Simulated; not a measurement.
## Strength of the Si–Si bond: Si4H10 → SiH2(SiH2)(SiH3) + SiH3

Species: Si4H10 `[SiH3][SiH2][SiH2][SiH3]`, singlet; SiH2(SiH2)(SiH3), doublet; SiH3 (silyl radical) `[SiH3]`, doublet. 

Shapes, held fixed at every level: PBE0-D4/def2-TZVP. Flexible molecules stand in one conformer, not always the lowest. Programs: an electronic-structure code. The zero-point and thermal change to 298 K, harmonic and unscaled (PBE0-D4/def2-TZVP), is -11.1 kJ/mol.

Question: Estimate ΔH(298 K) of this reaction.

Answer: The highest level, CCSD(T)/CBS estimate, gives ΔH(298 K) = +318.1 kJ/mol; the levels span +218.0 to +318.1. The column of differences is taken from that level and isn't an error. Hartree–Fock misses the correlation of the pair that is broken and comes out low. No measured value is set beside it here. Open shells run unrestricted. The CBS estimate extrapolates MP2 from def2-TZVPP and def2-QZVPP and adds CCSD(T) − MP2 in the triple-zeta set, cores frozen. CCSD(T)/CBS estimate lies outside the range of all other levels here, so it shouldn't be taken on trust. Core time is wall time times threads, on shared x86 and Arm servers, and rough.

| level | kind | ΔH(298 K) (kJ/mol) | less CCSD(T)/CBS estimate | core time (sum over the molecules) |
| --- | --- | --- | --- | --- |
| HF/def2-SVP | Hartree–Fock | +218.7 | -99.4 | – |
| HF/def2-TZVPP | Hartree–Fock | +218.0 | -100.1 | – |
| r2SCAN-D4/def2-TZVPP | meta-GGA | +291.1 | -27.0 | 51 s |
| BHLYP-D4/def2-TZVPP | global hybrid | +303.0 | -15.1 | 39 s |
| PBE0-D4/def2-TZVPP | global hybrid | +305.8 | -12.3 | 32 s |
| B2PLYP/def2-TZVPP | double hybrid | +296.9 | -21.2 | 51 s |
| CCSD(T)/def2-TZVPP | coupled cluster or CI | +305.9 | -12.2 | 49 min |
| CCSD(T)/CBS estimate | coupled cluster or CI | +318.1 | 0.0 | 52 min |

Time and hardware: 21 of the runs behind this (inputs of 4 to 14 atoms) took 0.41 s to 10 min of wall time each (median 4.4 s), on 2 to 4 threads of AMD EPYC 7R13 or Arm Neoverse V2 (where recorded). Among them: CCSD(T)/def2-SVP single point (3 runs), 0.41 to 4 s each; BHLYP-D4/def2-TZVPP single point (3 runs), 1.2 to 4.9 s each; r2SCAN-D4/def2-TZVPP single point (3 runs), 1.6 to 6.5 s each; CCSD(T)/def2-TZVPP single point (3 runs), 2.5 s to 10 min each. Each time covers all that its run computed. Some hosts were shared, and the program was a development build.
